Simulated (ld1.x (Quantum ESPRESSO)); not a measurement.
**Building the PAW potential for P (Z = 15) (LDA (PZ), non-relativistic).**

The input file (ld1.x (Quantum ESPRESSO) 7.5):

```
&input
   title='P', zed=15., rel=0, dft='PZ', iswitch=3,
   config='[Ne] 3s2 3p2.5 3d-2',
   nld=3, rlderiv=1.15, eminld=-15.0, emaxld=5.0, deld=0.04
 /
 &inputp
   pseudotype=3, lpaw=.true., tm=.true., lloc=-1, rcloc=0.65,
   nlcc=.true., new_core_ps=.true., rcore=0.55,
   which_augfun='BESSEL', rmatch_augfun=0.50,
   file_pseudopw='P.UPF', file_wfcaegen='ae.wfc', file_wfcncgen='nc.wfc', file_beta='beta', file_chi='chi', file_wfcusgen='us.wfc'
 /
5
2S  1  0   2.00   0.00  0.70  0.80  0.0
3S  2  0   2.00   0.00  0.70  0.80  0.0
2P  2  1   6.00   0.00  1.00  1.05  0.0
3P  3  1   2.50   0.00  1.00  1.05  0.0
3D  3  2  -2.00   0.05  0.55  0.75  0.0
 &test
   configts(1)='2s2 2p6 3s2 3p2.5'
 /
```

Command:

```bash
ld1.x < P.in > P.out
```

Resulting log (shortened: banner, matrices, multipoles, cross overlaps and the repeated all-electron block are left out):

```
Program LD1 v.7.5

     !!!!!!!!!!!!!!!!!!! WARNING !!!!!!!!!!!!!!!!!!!!!!!
     Message from routine ld1_readin:
     US requires at least two energies per channel 3D
     !!!!!!!!!!!!!!!!!!!!!!!!!!!!!!!!!!!!!!!!!!!!!!!!!!!
     --------------------------- All-electron run ----------------------------

     P

     atomic number is 15.00
     dft =PZ   lsd =0 sic =0 latt =0  beta=0.20 tr2=1.0E-14
     Exchange-correlation= PZ
                           (   1   1   0   0   0   0   0)
     mesh =1147 r(mesh) = 101.18493 a.u. xmin = -7.00 dx = 0.01250
     1 Ry =  13.60569312 eV

     n l     nl                  e(Ry)          e(Ha)          e(eV)
     1 0     1S 1( 2.00)      -152.4982       -76.2491     -2074.8443
     2 0     2S 1( 2.00)       -13.0254        -6.5127      -177.2202
     2 1     2P 1( 6.00)        -9.5207        -4.7604      -129.5361
     3 0     3S 1( 2.00)        -1.3518        -0.6759       -18.3922
     3 1     3P 1( 2.50)        -0.7178        -0.3589        -9.7668

     final scf error:  3.0E-15 reached in  17 iterations

     Etot =    -679.598264 Ry,    -339.799132 Ha,   -9246.405431 eV

     Ekin =     678.088139 Ry,     339.044070 Ha,    9225.859136 eV
     Encl =   -1615.249479 Ry,    -807.624740 Ha,  -21976.588733 eV
     Eh   =     300.855945 Ry,     150.427973 Ha,    4093.353664 eV
     Exc  =     -43.292870 Ry,     -21.646435 Ha,    -589.029497 eV

     normalization and overlap integrals

     s(1S/1S) =  1.000000  <r> =   0.1043  <r2> =    0.0146  r(max) =   0.0684
     s(2S/2S) =  1.000000  <r> =   0.5239  <r2> =    0.3274  r(max) =   0.4240
     s(2P/2P) =  1.000000  <r> =   0.4867  <r2> =    0.2975  r(max) =   0.3559
     s(3S/3S) =  1.000000  <r> =   1.8621  <r2> =    4.0257  r(max) =   1.5557
     s(3P/3P) =  1.000000  <r> =   2.2403  <r2> =    5.9621  r(max) =   1.7851

     ------------------------ End of All-electron run ------------------------

     --------------------- Generating PAW atomic setup --------------------

      Generating local potential from pseudized AE potential:
      Matching radius rcloc =   0.6500

      Local pseudo, rcloc= 0.649 Estimated cut-off energy=    56.20 Ry

      Computing core charge for nlcc:

       r > 0.55 : true rho core
      Core charge pseudized with two Bessel functions
      Integrated core pseudo-charge :   0.01
      Wfc-us  2S rcutus= 0.792  Estimated cut-off energy=    82.09 Ry
      Wfc-us  3S rcutus= 0.792  Estimated cut-off energy=   164.96 Ry
      Wfc-us  2P rcutus= 1.043  Estimated cut-off energy=    78.13 Ry
      Wfc-us  3P rcutus= 1.043  Estimated cut-off energy=   152.29 Ry
      Wfc-us  3D rcutus= 0.753  Estimated cut-off energy=   183.71 Ry

     Required augmentation: BESSEL   radius:    0.500000
     Suggested rho cutoff for augmentation: 389.20 Ry

     Estimated PAW energy = -266.255271 Ryd

     ------------------- End of pseudopotential generation -------------------

     Computing logarithmic derivative in   1.14536
     Computing logarithmic derivative in   1.14536
     Computing the partial wave expansion
     R is outside the sphere for l=    0 j= 0.00
     R is outside the sphere for l=    0 j= 0.00
     R is outside the sphere for l=    1 j= 0.00
     R is outside the sphere for l=    1 j= 0.00
     R is outside the sphere for l=    2 j= 0.00

     ---------------------- Testing the pseudopotential ----------------------

     P

     atomic number is 15.00   valence charge is 13.00
     dft = SLA  PZ   NOGX NOGC   lsd =0 sic =0 latt =0  beta=0.20 tr2=1.0E-14
     mesh =1147 r(mesh) = 101.18493 xmin = -7.00 dx = 0.01250

     n l     nl             e AE (Ry)        e PS (Ry)    De AE-PS (Ry)
     1 0     2S   1( 2.00)      -13.02544      -13.02541       -0.00004
     2 1     2P   1( 6.00)       -9.52073       -9.52063       -0.00010
     2 0     3S   1( 2.00)       -1.35180       -1.35179       -0.00001
     3 1     3P   1( 2.50)       -0.71784       -0.71785        0.00001

     eps = 4.5E-17  iter =  6

     Etot =    -679.598264 Ry,    -339.799132 Ha,   -9246.405431 eV
     Etotps =  -266.255081 Ry,    -133.127541 Ha,   -3622.584931 eV

     Ekin =     256.346240 Ry,     128.173120 Ha,    3487.768276 eV
     Encl =    -649.123216 Ry,    -324.561608 Ha,   -8831.771280 eV
     Ehrt =     169.814832 Ry,      84.907416 Ha,    2310.448492 eV
     Ecxc =     -43.292937 Ry,     -21.646469 Ha,    -589.030420 eV
     (Ecc =      -0.006383 Ry,      -0.003192 Ha,      -0.086847 eV)

     ---------------------- End of pseudopotential test ----------------------
```

The ghost test of this file was not conclusive. Its overlap operator is not positive definite in a basis up to 400 Ry (lowest eigenvalue p -0.01), so the file is unfit for use: the generalised eigenproblem breaks down once the basis is large enough, and its test numbers describe a broken file.

Generation and configuration tests took about 1.7 s on one core of a shared server CPU.
